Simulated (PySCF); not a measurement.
Several molecules and their computed UV-vis stick spectra, shuffled. Theory: TDDFT B3LYP/def2-SVPD, vertical, gas phase, core orbitals frozen in the response in PySCF. Geometries: GFN2-xTB; one conformer of each isolated species. Triplets are in the Tamm–Dancoff approximation.

A. `C#C[C@@H](CCl)C(=C)C`
B. `C(CSC)C`
C. `N#Cc1cc(F)pcn1`

Lowest singlet levels (six at most, fewer where fewer were computed) with oscillator strengths:

1. 235 nm (f 0.000); 222 nm (f 0.009); 208 nm (f 0.027); 198 nm (f 0.023); 190 nm (f 0.006); 181 nm (f 0.003); T1 4.91 eV
2. 358 nm (f 0.002); 281 nm (f 0.001); 265 nm (f 0.309); 264 nm (f 0.001); 240 nm (f 0.010); 219 nm (f 0.000); T1 2.88 eV
3. 197 nm (f 0.041); 194 nm (f 0.003); 191 nm (f 0.025); 187 nm (f 0.036); 183 nm (f 0.006); 179 nm (f 0.055); T1 4.41 eV

Problem. Match each spectrum to its molecule.

Solution. 1 = B, 2 = C, 3 = A.
- A: S1 at 6.30 eV, HOMO→LUMO (58%), HOMO→LUMO+1 (32%); Löwdin shares by element: HOMO carbon 79% or more (atoms not listed hold the other 21%); LUMO carbon 49% or more, chlorine 11% (atoms not listed hold the other 40%); HOMO -7.24 and LUMO -0.35 eV.
- B: S1 at 5.27 eV, HOMO→LUMO (70%), HOMO→LUMO+1 (25%); Löwdin shares by element: HOMO sulfur 70%, carbon 18% or more; LUMO sulfur 39%, carbon 20% or more, hydrogen 6% or more (atoms not listed hold the other 35%); HOMO -6.01 and LUMO 0.37 eV.
- C: S1 at 3.46 eV, HOMO→LUMO (99%); Löwdin shares by element: HOMO nitrogen 50% or more, phosphorus 21%, carbon 17% or more; LUMO carbon 38% or more, phosphorus 30% (atoms not listed hold the other 32%); HOMO -7.95 and LUMO -3.31 eV; point group Cs, 1 of its 6 listed states under f = 0.0005.

Time and hardware: 3 timed runs behind this (TDDFT B3LYP/def2-SVPD; inputs of 11 to 17 atoms) took 30 to 80 s of wall time each, on one thread of Intel Xeon at 2.7 GHz (where recorded). Some hosts were shared, so the times are rough.
